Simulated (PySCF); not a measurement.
**W(IMe)(CO)5: computed shieldings and shifts**

W(IMe)(CO)5, C10H8N2O5W.

Bonds: W1-C2, W1-C17, W1-C19, W1-C21, W1-C23, W1-C25, C2-N3, C2-N7, N3-C4, N3-C5, C5-C6, C6-N7, N7-C8, C17-O18, C19-O20, C21-O22, C23-O24, C25-O26. C4 carries H9, H10, H11; C5 carries H12; C6 carries H13; C8 carries H14, H15, H16.

GIAO calculations in PySCF on the PBE0-D3(BJ)/def2-SVP structure: isolated species, scalar relativity only through the core potential, equivalent atoms averaged; basis pcSseg-1 (def2-TZVP on W).

Question: Give the isotropic shieldings (ppm) with KT2, PBE0.

Answer: 
```csv
atoms,environment,KT2,PBE0
O18,oxygen bonded to C,-68.5,-82.9
O20/O22/O24/O26,oxygen bonded to C,-57.6,-75.2
N3/N7,nitrogen bonded to 3 C,57.3,50.7
C17,"carbon bonded to O, W",-14.2,-35.4
C19/C21/C23/C25,"carbon bonded to O, W",-10.8,-32.7
C2,"carbon bonded to 2 N, W",2.6,-15.7
C5/C6,"carbon bonded to C, N, H",66.3,58.3
C4/C8,"carbon bonded to N, 3 H",141.8,143.9
H12/H13,"hydrogen on a carbon bonded to C, N",24.59,24.57
H9/H10/H11/H14/H15/H16,hydrogen on a carbon bonded to N,27.35,27.46
HOMO–LUMO gap (eV),–,3.04,4.57
```

Question: And the chemical shifts, against references computed in the same way?

Answer: 
```json
{"atoms": "O18", "nucleus, reference": "¹⁷O, H2O", "KT2": "399.1", "PBE0": "417.5"}
{"atoms": "O20/O22/O24/O26", "nucleus, reference": "¹⁷O, H2O", "KT2": "388.3", "PBE0": "409.8"}
{"atoms": "N3/N7", "nucleus, reference": "¹⁵N, NH3", "KT2": "207.0", "PBE0": "214.9"}
{"atoms": "C17", "nucleus, reference": "¹³C, TMS", "KT2": "197.4", "PBE0": "219.8"}
{"atoms": "C19/C21/C23/C25", "nucleus, reference": "¹³C, TMS", "KT2": "194.0", "PBE0": "217.1"}
{"atoms": "C2", "nucleus, reference": "¹³C, TMS", "KT2": "180.6", "PBE0": "200.1"}
{"atoms": "C5/C6", "nucleus, reference": "¹³C, TMS", "KT2": "116.9", "PBE0": "126.1"}
{"atoms": "C4/C8", "nucleus, reference": "¹³C, TMS", "KT2": "41.4", "PBE0": "40.5"}
{"atoms": "H12/H13", "nucleus, reference": "¹H, TMS", "KT2": "6.59", "PBE0": "6.70"}
{"atoms": "H9/H10/H11/H14/H15/H16", "nucleus, reference": "¹H, TMS", "KT2": "3.83", "PBE0": "3.81"}
```

Question: Which part of the shielding of O18 depends on the functional?

Answer: Diamagnetic: KT2 400, PBE0 399 ppm; paramagnetic: KT2 -469, PBE0 -482 ppm. The diamagnetic part, set mainly by inner electrons, hardly moves; the paramagnetic part goes with low-lying magnetically allowed excitations and carries the spread.

W is described by an effective core potential, so it has no shielding of its own here; spin–orbit effects on the atoms bonded to it, which can be large, are absent, and the values of these neighbours are rough. Unscaled 17O shifts of doubly bonded oxygen tend to come out too high, by tens of ppm or more. Experimental scales use liquid or dissolved standards, which lie at an offset from isolated NH3 (liquid NH3: subtract about 20 ppm) and H2O (liquid H2O: subtract about 36 ppm). Unscaled 15N shifts of sp2 nitrogen come out 20 to 40 ppm too high even then.

Wall time of the runs with 26 atoms in the input: KT2/pcSseg-1 W:def2-TZVP NMR shielding, 93 s; PBE0/pcSseg-1 W:def2-TZVP NMR shielding, 1.9 min. They ran on 2 threads of Intel Xeon 6975P-C. This isn't a like-for-like benchmark. The hosts were shared with other jobs.
